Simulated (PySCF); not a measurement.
**NMR data sheet: C5H14AlP**

```yaml
Formula: C5H14AlP
SMILES: C[P+](C)([AlH3-])C1CC1
InChI: InChI=1S/C5H11P.Al.3H/c1-6(2)5-3-4-5;;;;/h5H,3-4H2,1-2H3;;;;
Carbon_signals: 3
Proton_signals: 5
```

Structure with atom numbers: `[CH3:1][P+:2]([CH3:3])([AlH3-:4])[CH:5]1[CH2:6][CH2:7]1`; H(Xn) means a hydrogen on atom n. Ha(C6), Ha(C7) are cis to P2 on the ring; Hb(C6), Hb(C7) are trans to P2 on the ring.

- shieldings: GIAO KT3/pcSseg-1
- coordinates at the PBE0-D3(BJ)/def2-SVP level
- run in PySCF
- non-relativistic Hamiltonian, single conformer, no solvent, averaged over atoms made equivalent by symmetry, fast rotation or ring inversion

δ = σ(ref) − σ, references computed at the same level: TMS for ¹H and ¹³C; ³¹P against H3PO4; ²⁷Al vs AlH4-.

| carbon | δC, type | δH (multiplicity) | HMBC from (2–3 bonds) | span of the C tensor (ppm) |
| --- | --- | --- | --- | --- |
| C1/C3 | 12.6, CH3 | 1.31 (m) | H(Al4), H(C1)/H(C3), H(C5) | 25 |
| C5 | 9.3, CH | 0.41 (m) | H(Al4), H(C1)/H(C3), Ha(C6)/Ha(C7), Hb(C6)/Hb(C7) | 75 |
| C6/C7 | 6.2, CH2 | Ha(C6) 1.10 (m); Hb(C6) 0.75 (m) | Ha(C6)/Ha(C7), Hb(C6)/Hb(C7), H(C5) | 60 |

Other nuclei:
| atoms | nucleus | environment | δ (ppm) | σ (ppm) |
| --- | --- | --- | --- | --- |
| H(Al4) | ¹H | hydrogen on an aluminium bonded to P | 3.26 | 28.06 |
| P2 | ³¹P | phosphorus bonded to 3 C, Al | -27.8 | 360.1 |
| Al4 | ²⁷Al | aluminium bonded to P, 3 H | 22.7 | 479.7 |

- δC 12.6: methyl carbon bonded to P.
- δC 9.3, 6.2: three-membered-ring carbon; carbons of three-membered rings are unusually shielded.
- δH 3.26: hydrogen on an aluminium bonded to P.
- δH 1.31: hydrogen on a methyl carbon bonded to P.
- δH 1.10, 0.75, 0.41: hydrogen on a three-membered-ring carbon; cyclopropane-type protons are shielded by the ring.

Hydrides on Al or Ga are broadened by the quadrupolar metal nucleus. Splittings by ³¹P in the carbon and heteronuclear signals aren't shown, as no couplings were computed. Shifts are as computed, not scaled to solution data. Of 1313 compounds with measured shifts, 239 miss one by over three times the rms of a fit or turn the order of signals round; such compounds aren't used in these exercises. Experimental scales use liquid or dissolved standards, which lie at an offset from isolated H3PO4. Multiplicities follow the n + 1 count of equivalent neighbours, as no J values were calculated; m marks all less simple cases, F and P coupling included.

Cost: a run of the KT3/pcSseg-1 NMR shielding calculation behind this (21 atoms in its input) took 43 s of wall time on one thread of Arm Neoverse V2, with a peak memory of 0.8 GiB. The host was shared with other jobs.
